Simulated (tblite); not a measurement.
Species: C5H11FSi.
Structure used (GFN2-xTB), in Å, numbered top down from 1:
```xyz
18
C5H11FSi angstrom
C     -1.0595    1.6230    0.2111
Si    -0.7309   -0.0920   -0.5498
C     -2.3407   -1.1021   -0.5720
C      0.5156   -1.0380    0.5139
C      1.7944   -0.7421    0.6998
C      2.4997    0.4279    0.0976
F      3.7964    0.0963   -0.2268
H     -1.3912    1.5395    1.2424
H     -0.1665    2.2404    0.2048
H     -1.8309    2.1548   -0.3379
H     -0.2248    0.0617   -1.9264
H     -2.1870   -2.0810   -1.0159
H     -3.1112   -0.5995   -1.1483
H     -2.7299   -1.2538    0.4311
H      0.1382   -1.9092    1.0355
H      2.4331   -1.3494    1.3310
H      2.5706    1.2550    0.8169
H      2.0157    0.7750   -0.8190
```

Calculated harmonic vibrations of the isolated species, GFN2-xTB (tblite), most abundant isotopes, no scaling. Errors from tens to a few hundred cm⁻¹ against measured bands are possible. Modes of hydrogen on silicon can be 10 to 20 % off. One conformer, not necessarily the lowest.

Harmonic wavenumbers (cm⁻¹): 30.4, 56.9, 104.7, 111.5, 120.0, 152.6, 167.3, 209.9, 298.7, 383.3, 539.2, 615.7, 633.8, 669.2, 703.0, 735.6, 757.4, 799.5, 834.1, 838.1, 860.3, 942.6, 963.6, 1014.3, 1056.4, 1193.9, 1223.7, 1292.2, 1343.9, 1372.6, 1376.8, 1428.2, 1485.3, 1487.6, 1490.0, 1493.6, 1685.8, 2156.5, 2898.4, 2963.4, 3028.6, 3033.1, 3036.7, 3042.3, 3043.8, 3044.4, 3047.7, 3048.2.

A = 4089, B = 953.9, C = 854.1 MHz; mass 118.061 u (most abundant isotopes); point group C1, symmetry number 1.

**Question.** Zero-point energy?

**Answer.** Half the sum of the wavenumbers: 31407 cm⁻¹ = 89.80 kcal/mol.

**Question.** Entropy at 350 K, 1 bar (ideal gas, RRHO, classical rotation)?

**Answer.** Translation 41.04, rotation 29.44, vibration 38.79: S = 109.3 cal/(mol K).

**Question.** And Cp and H(350 K) − H(0)?

**Answer.** Cp = 42.79 cal/(mol K), of which vibrations give 34.84 (their classical limit is 48 R = 95.4); H(350 K) − H(0) = 9.38 kcal/mol without the zero-point energy, 6.60 from vibrations.

**Question.** Which modes carry the vibrational entropy at 350 K?

**Answer.** 30.4 cm⁻¹: 6.12; 56.9 cm⁻¹: 4.88; 104.7 cm⁻¹: 3.68; 111.5 cm⁻¹: 3.55; 120.0 cm⁻¹: 3.41; 152.6 cm⁻¹: 2.95 cal/(mol K); the other 42 give 14.20 together.

**Question.** What must be added to the electronic energy to get the Gibbs energy at 350 K and 1 bar?

**Answer.** ZPE + [H(350 K) − H(0)] − T·S = 89.80 + 9.38 − 38.24 = 60.94 kcal/mol.

Hindered rotation and anharmonicity are outside this model. Other conformers, if any are populated, would add a mixing term that is left out. The structure is chiral; the term R ln 2 for an equal mix with its mirror image is left out.

Hardware: Arm Neoverse N1, one thread, no GPU (shared host). Cost: 1.1 s of wall time. The figure is for the frequency step alone.
